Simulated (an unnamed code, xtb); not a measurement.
PBE-D3(BJ) against CCSD(T) for [CH2]+, multiplicity 2. Each level is taken at its own relaxed geometries (xtb for GFN1-xTB; the unnamed code for the rest; where no basis is named, def2-TZVP; correlated levels with the program's default frozen cores; DFT functionals carry a dispersion term only where D3 is named; B3LYP without a tag has the VWN-RPA local term).

The structure compared is the lowest at CCSD(T) among those that both levels reach and that pass the checks made (modes over 15 cm⁻¹, clear bonding, no singlet with degenerate open orbitals and, where defined, T1 under 0.022 for singlets or 0.03 for open shells and <S²> within 0.1 of the pure value). Its geometry at CCSD(T):

```xyz
3

C      0.0000     0.0000    -0.2472
H      1.0328     0.0000     0.1236
H     -1.0328     0.0000     0.1236
```
Charge +1, spin multiplicity 2.

```tsv
quantity	GFN1-xTB	B3LYP/6-31G*	PBE-D3(BJ)	PBE0-D3(BJ)	MP2	CCSD(T)
mean C–H bond (Å)	1.095	1.099	(withheld)	1.098	1.092	1.097
highest mode (cm⁻¹)	3027	3284	(withheld)	3245	3314	3249
harmonic zero-point energy (kcal/mol)	9.52	10.38	(withheld)	10.25	10.54	10.31
```

Problem. Estimate the withheld PBE-D3(BJ) values from the levels shown.

Solution. 
- mean C–H bond (Å), PBE-D3(BJ): 1.107
- highest mode (cm⁻¹), PBE-D3(BJ): 3155
- harmonic zero-point energy (kcal/mol), PBE-D3(BJ): 9.94

PBE-D3(BJ) − CCSD(T): mean C–H bond (Å) +0.010; highest mode (cm⁻¹) -94; harmonic zero-point energy (kcal/mol) -0.37.

The ab initio and DFT runs are unrestricted. Only some starts were tried; other isomers or loose complexes may lie lower. Modes are matched by rank, not by symmetry. 

CCSD(T) is a level with limits of its own, so these are differences from it and not errors. Differences are taken before rounding.
Like structures have the same bonds, angles within 12° and torsions within 30°; open shells and d-metal species must also agree within 0.045 Å and 12 % in the top mode, and such a diatomic may not be both longer by over 0.015 Å and stiffer by over 3 % at one level, to screen out the grossest mismatches of electronic state.
GFN1-xTB: This xTB method has no spin polarisation; the multiplicity only sets the occupations.
Bonds are judged by distance (1.2 times the sum of covalent radii, 1.32 for bridging hydrogen, 1.5 where pieces are held stiffly; atoms across a flat four-ring of two O, N, S or halogen bridges, and doubly bridged s-block atoms, are not joined).
